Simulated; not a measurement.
**Question.** Predict a relaxed structure of Ge(OAc)2 (C₄H₆GeO₄), charge 0, singlet, at PBE-D4/def2-SVP.

**Answer.** 
```xyz
15

Ge    0.5711    1.8788   -0.0467
O     0.6711    0.9304    1.9899
C    -0.5367    0.6232    1.7905
C    -1.3675   -0.0975    2.8140
O    -1.0788    0.9371    0.6511
H    -0.8173   -0.1836    3.7674
H    -1.6111   -1.1102    2.4321
H    -2.3287    0.4331    2.9612
O    -0.0679    1.0543   -2.0407
C     0.7681    0.1375   -1.8104
C     1.0432   -0.9706   -2.7869
O     1.4093    0.1493   -0.6791
H     0.5324   -0.7759   -3.7463
H     0.6774   -1.9266   -2.3588
H     2.1353   -1.0794   -2.9372
```
Point group C2 (tolerance 0.1 Å). This is one stationary point.

The PBE-D4/def2-SVP relaxation behind this (15 atoms in its input) took 63 s of wall time on 4 threads of Arm Neoverse V1. The host was shared with other jobs. The program was a development build.
